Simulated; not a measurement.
All-electron atom: W2+ in [Xe] 4f14 5d4 (the NIST ground configuration). Calculated with a radial shooting solver on a logarithmic mesh with Libxc functionals: scalar-relativistic Kohn-Sham, PBEsol, spin-polarised, spherical densities, finite nucleus; open shells are filled with parallel spins first (spin-orbit coupling, left out, can overturn this in heavy ions); Fermi nuclear charge, rms radius 5.3658 fm.

Local quantities along the radius. ELF = 1/(1 + alpha^2) is the electron localisation function; alpha = (tau - tau_W)/tau_unif compares the Pauli kinetic energy density with that of the uniform gas (summed over spins); r v_xc is r times the local exchange-correlation potential of spin up (hartree bohr); -r V(r) is the screened charge that the Kohn-Sham potential of spin up presents (atomic units); s = |grad rho|/(2 (3 pi^2)^(1/3) rho^(4/3)) is the reduced gradient. tau is taken from the large components.

r (bohr),ELF,alpha,r v_xc,-r V(r),s
0.001406,0.999,0.02521,-0.1371,73.38,0.7521
0.001624,0.999,0.02642,-0.1499,73.28,0.7104
0.001876,0.999,0.02795,-0.1644,73.16,0.6754
0.002166,0.999,0.02990,-0.1807,73.03,0.6465
0.002502,0.999,0.03236,-0.1988,72.87,0.6234
0.002913,0.999,0.03571,-0.2199,72.68,0.6048
0.003364,0.998,0.03982,-0.2417,72.47,0.5924
0.003885,0.998,0.04517,-0.2653,72.23,0.5848
0.004486,0.997,0.05224,-0.2905,71.96,0.5822
0.005181,0.996,0.06174,-0.3170,71.64,0.5843
0.005984,0.994,0.07476,-0.3445,71.28,0.5914
0.006966,0.991,0.09419,-0.3739,70.85,0.6043
0.008045,0.986,0.1209,-0.4016,70.39,0.6217
0.009291,0.975,0.1601,-0.4281,69.86,0.6438
0.01073,0.954,0.2192,-0.4527,69.27,0.6695
0.01239,0.913,0.3094,-0.4745,68.60,0.6964
0.01431,0.833,0.4473,-0.4927,67.84,0.7189
0.01653,0.702,0.6509,-0.5073,67.00,0.7271
0.01924,0.531,0.9406,-0.5200,66.00,0.7034
0.02222,0.397,1.233,-0.5326,64.95,0.6347
0.02566,0.334,1.411,-0.5524,63.78,0.5227
0.02964,0.350,1.362,-0.5889,62.49,0.3997
0.03423,0.439,1.130,-0.6458,61.08,0.3113
0.03953,0.570,0.8687,-0.7148,59.54,0.2802
0.04602,0.687,0.6745,-0.7866,57.75,0.3014
0.05315,0.740,0.5933,-0.8430,55.90,0.3530
0.06138,0.725,0.6157,-0.8809,53.89,0.4169
0.07088,0.633,0.7615,-0.8978,51.73,0.4714
0.08186,0.479,1.044,-0.8990,49.41,0.4801
0.09454,0.360,1.333,-0.9044,46.95,0.4064
0.1101,0.367,1.314,-0.9544,44.23,0.2768
0.1271,0.497,1.007,-1.050,41.55,0.2121
0.1468,0.650,0.7345,-1.147,38.76,0.2410
0.1695,0.723,0.6197,-1.209,35.90,0.3303
0.1958,0.683,0.6817,-1.212,32.98,0.4437
0.2261,0.500,1.000,-1.161,30.02,0.5262
0.2632,0.290,1.565,-1.095,26.87,0.4530
0.304,0.295,1.545,-1.141,23.95,0.2431
0.3511,0.491,1.019,-1.274,21.09,0.1557
0.4055,0.667,0.7064,-1.389,18.30,0.2157
0.4683,0.714,0.6328,-1.443,15.68,0.3274
0.5408,0.660,0.7176,-1.417,13.31,0.4483
0.6245,0.525,0.9518,-1.331,11.24,0.5507
0.7271,0.375,1.290,-1.227,9.376,0.5853
0.8397,0.339,1.396,-1.177,7.900,0.5316
0.9697,0.425,1.163,-1.187,6.689,0.4835
1.12,0.554,0.8967,-1.207,5.689,0.5142
1.293,0.621,0.7815,-1.202,4.874,0.6137
1.494,0.601,0.8149,-1.164,4.232,0.7558
1.739,0.510,0.9799,-1.092,3.719,0.9373
2.008,0.396,1.235,-1.003,3.358,1.139
2.319,0.286,1.580,-0.8952,3.082,1.395
2.679,0.189,2.070,-0.7628,2.853,1.770
3.093,0.108,2.873,-0.6135,2.652,2.369
3.573,0.050,4.371,-0.4913,2.506,3.362
4.159,0.016,7.731,-0.4247,2.429,5.223
4.803,0.004,15.35,-0.3724,2.373,8.597
5.547,0.001,36.15,-0.2795,2.280,15.47
6.406,0.000,103.7,-0.1746,2.175,30.66

On this mesh the ELF has minima near r = 0.026, 0.095, 0.26, 0.84 bohr, which separate the shells, and maxima near 0.053 (0.74), 0.17 (0.72), 0.47 (0.71), 1.3 (0.62).

Self-consistent cycle (total energy in hartree, residual of the potential): 1: -16112.42738, 2e+01; 2: -16130.89789, 7e+00; 3: -16134.37237, 1e+00; 4: -16134.24237, 1e+00; 5: -16134.43150, 3e-01; 6: -16134.44517, 1e-01; 7: -16134.44623, 6e-02; 8: -16134.44694, 5e-03; 9: -16134.44695, 3e-04; 10: -16134.44695, 2e-04; 11: -16134.44695, 3e-06; 12: -16134.44695, 6e-07; 13: -16134.44695, 8e-08; 14: -16134.44695, 1e-08.

Timing: the run behind this took 0.26 s of wall time on one thread of Arm Neoverse V2. The host was shared with other jobs.
